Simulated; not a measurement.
The gradient vanishes at this geometry of Ge(CH3)3(OH).

```xyz
15

Ge     0.0503     0.0000     0.2444
O      0.1360     0.0001     2.0399
H     -0.7283    -0.0001     2.4554
C      1.9277     0.0000    -0.2793
H      2.5365     0.0000     0.6261
H      2.1755    -0.8857    -0.8660
H      2.1756     0.8858    -0.8659
C     -0.8963     1.6091    -0.3342
H     -0.9217     1.6687    -1.4246
H     -1.9255     1.6074     0.0306
H     -0.3932     2.4977     0.0507
C     -0.8963    -1.6091    -0.3341
H     -0.9217    -1.6688    -1.4246
H     -0.3932    -2.4976     0.0508
H     -1.9255    -1.6074     0.0306
```
Charge 0, spin multiplicity 1.

Problem. A frequency calculation with PBE0/def2-TZVP, restricted follows. What does it show?

Solution. First-order saddle, 101i cm⁻¹. Modes (cm⁻¹): 101i, 125, 133, 157, 171, 186 (the lowest ones). The lowest imaginary mode moves mainly H5, H6, H7. Stepping along it and relaxing lowers the energy by 0.60 kcal/mol: the bonds are kept, in a shape that is tetrahedral (that point against this one: another conformation, H–C–Ge–O torsions 57/60/63° against 0/57/63/119°), and the point group is then Cs (minimum).
